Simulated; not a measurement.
Minus the highest occupied eigenvalue as an estimate of the ionisation energy, Ra20+ to Ra39+. The LB94 potential has the -1/r tail that LDA and GGA lack but no energy functional. All-electron calculation, non-relativistic Kohn-Sham, LB94 model potential, spin-polarised, spherical densities, point nucleus; open shells are filled with parallel spins first (spin-orbit coupling, left out, can overturn this in heavy ions); relativity is left out, which matters for an element this heavy. Program: a radial shooting solver on a logarithmic mesh with Libxc functionals.

| species | configuration | HOMO | -e(HOMO) (eV) | <r> (bohr) | IE, NIST (eV) | kind |
|---|---|---|---|---|---|---|
| Ra20+ | [Xe] 4f14 | 5p | 548.31 | 0.789 | 570 | theory |
| Ra21+ | [Kr] 4d10 4f14 5s2 5p5 | 5p down | 577.49 | 0.782 | 600 | theory |
| Ra22+ | [Kr] 4d10 4f14 5s2 5p4 | 5p down | 607.17 | 0.774 | 630 | theory |
| Ra23+ | [Kr] 4d10 4f14 5s2 5p3 | 5p up | 638.60 | 0.770 | 660 | theory |
| Ra24+ | [Kr] 4d10 4f14 5s2 5p2 | 5p up | 668.82 | 0.763 | 740 | theory |
| Ra25+ | [Kr] 4d10 4f14 5s2 5p1 | 5p up | 699.51 | 0.755 | 770 | theory |
| Ra26+ | [Kr] 4d10 4f14 5s2 | 5s | 780.82 | 0.731 | 860 | theory |
| Ra27+ | [Kr] 4d10 4f14 5s1 | 5s up | 813.37 | 0.725 | 900 | theory |
| Ra28+ | [Kr] 4d10 4f14 | 4f | 1038.3 | 0.366 | 970 | theory |
| Ra29+ | [Kr] 4d10 4f13 | 4f down | 1095.7 | 0.362 | 1040 | theory |
| Ra30+ | [Kr] 4d10 4f12 | 4f down | 1154.2 | 0.357 | 1110 | theory |
| Ra31+ | [Kr] 4d10 4f11 | 4f down | 1213.8 | 0.353 | 1180 | theory |
| Ra32+ | [Kr] 4d10 4f10 | 4f down | 1274.4 | 0.349 | 1250 | theory |
| Ra33+ | [Kr] 4d10 4f9 | 4f down | 1336.0 | 0.345 | 1320 | theory |
| Ra34+ | [Kr] 4d10 4f8 | 4f down | 1398.6 | 0.341 | 1390 | theory |
| Ra35+ | [Kr] 4d10 4f7 | 4f up | 1473.7 | 0.337 | 1460 | theory |
| Ra36+ | [Kr] 4d10 4f6 | 4f up | 1538.9 | 0.334 | 1530 | theory |
| Ra37+ | [Kr] 4d10 4f5 | 4f up | 1605.1 | 0.330 | 1610 | theory |
| Ra38+ | [Kr] 4d10 4f4 | 4f up | 1672.3 | 0.327 | 1680 | theory |
| Ra39+ | [Kr] 4d10 4f3 | 4f up | 1740.4 | 0.324 | 1750 | theory |

Reference values: NIST Atomic Spectra Database (exp. = measured, semi-emp. = semi-empirical, theory = theoretical value adopted there). Relativity is left out here, which matters for elements this heavy. Open shells are spherical and high-spin; term and fine-structure splittings are not resolved. For the highly charged ions the gap to NIST does not measure LB94 alone. Relativity, which these runs lack, binds the s electron of Ra27+ more strongly by about 11 eV (Dirac minus Schroedinger energy of a one-electron ion with the same level; inner penetration adds to it), while NIST minus -e(HOMO) is 86.633 eV. Steps in the NIST column where removal passes from j = l + 1/2 to j = l - 1/2 have no counterpart in these runs.

Timing: 20 timed runs behind this needed 0.26 to 0.35 s of wall time each (median 0.29 s), on one thread (processor not recorded).
